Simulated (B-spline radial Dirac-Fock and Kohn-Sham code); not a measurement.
# X-ray scattering factor of Ds⁶⁷⁺

System: darmstadtium as Ds⁶⁷⁺, configuration [Kr] 4d7 (predicted ground configuration).

Input of the calculation (task.json; shells as n, l, electrons):

```json
{"items": [{
  "Z": 110,
  "q": 67,
  "cfg": [[1, 0, 2], [2, 0, 2], [2, 1, 6], [3, 0, 2], [3, 1, 6], [3, 2, 10], [4, 0, 2], [4, 1, 6], [4, 2, 7]],
  "A": 282,
  "rrms": 6.0522,
  "do": ["scatter"],
  "s": [0.0, 0.05, 0.1, 0.15, 0.2, 0.25, 0.3, 0.35, 0.4, 0.45, 0.5, 0.6, 0.7, 0.8, 0.9, 1.0, 1.1, 1.2, 1.4, 1.6, 1.8, 2.0, 2.5, 3.0, 3.5, 4.0, 5.0, 6.0],
  "pz": [0, 0.1, 0.2, 0.3, 0.4, 0.5, 0.6, 0.8, 1.0, 1.2, 1.4, 1.6, 1.8, 2.0, 2.5, 3.0, 4.0, 5.0, 7.0, 10.0, 15.0, 20.0, 30.0, 40.0, 60.0, 100.0],
  "hv_scatter": [1000, 2000, 5000, 8047.8, 20000, 200000, 500000, 1000000]
}]}
```

Launch: `python xray_run.py task.json out`

These are calculated numbers from an atomic code on a B-spline grid; the model is configuration-average Dirac-Fock orbitals. f₀ is the Fourier transform of the spherical electron density, S the Waller-Hartree incoherent function, and s = sin θ/λ.

```csv
s (Å⁻¹),f₀,S
0,43.000,0.000
0.05,42.977,0.020
0.1,42.907,0.080
0.15,42.792,0.180
0.2,42.632,0.318
0.25,42.427,0.494
0.3,42.178,0.706
0.35,41.888,0.953
0.4,41.556,1.231
0.45,41.186,1.540
0.5,40.779,1.876
0.6,39.861,2.623
0.7,38.821,3.449
0.8,37.676,4.336
0.9,36.449,5.263
1,35.159,6.214
1.1,33.827,7.172
1.2,32.472,8.126
1.4,29.768,9.988
1.6,27.173,11.759
1.8,24.778,13.431
2,22.639,15.008
2.5,18.481,18.579
3,15.713,21.611
3.5,13.734,24.084
4,12.089,26.087
5,9.242,29.218
6,7.124,31.678
```

f₀ starts at the number of electrons, 43, and has fallen to half at s ≈ 2.14 Å⁻¹. The sum of ⟨r²⟩ over the electrons is 1.259 bohr².
